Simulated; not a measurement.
System: C4H9O (charge 0, doublet). It need not be the lowest isomer of its formula. 
Coordinates optimised at B3LYP-D3(BJ)/def2-TZVP:
SMILES: [CH2]C(O)CC
```xyz
14

C      1.6947     0.8120    -0.4399
C      0.5805    -0.1282    -0.1642
C     -0.7969     0.4951    -0.4065
C     -1.9429    -0.4922    -0.2229
O      0.6900    -0.6796     1.1588
H      1.5462     1.7056    -1.0304
H      2.6965     0.5570    -0.1217
H      0.6737    -1.0125    -0.8115
H     -0.9165     1.3456     0.2737
H     -0.8111     0.9058    -1.4209
H     -1.9274    -0.9207     0.7792
H     -2.9083    -0.0066    -0.3740
H     -1.8674    -1.3156    -0.9373
H      0.7815     0.0587     1.7735
```
Charge 0, spin multiplicity 2.

Computed values are from the program. Cores are frozen in the correlated levels unless marked. Open shells are spin-unrestricted. Spin-orbit coupling is left out. No relativistic terms. CBS marks a two-point X^-3 extrapolation of the correlation energy; Hartree-Fock from the larger set.

Task: What is the T1 diagnostic at CCSD/cc-pVQZ?

Result: 0.011.

Task: What is the total energy at CCSD(T)/CBS(cc-pVTZ,cc-pVQZ)?

Result: -232.7190 Eh.

Task: What is the dipole moment at CCSD(T)/aug-cc-pVDZ?

Result: 1.55 D.

Task: What is the atomisation energy De at CCSD(T)/CBS(cc-pVTZ,cc-pVQZ)?

Result: 1291.3 kcal/mol.
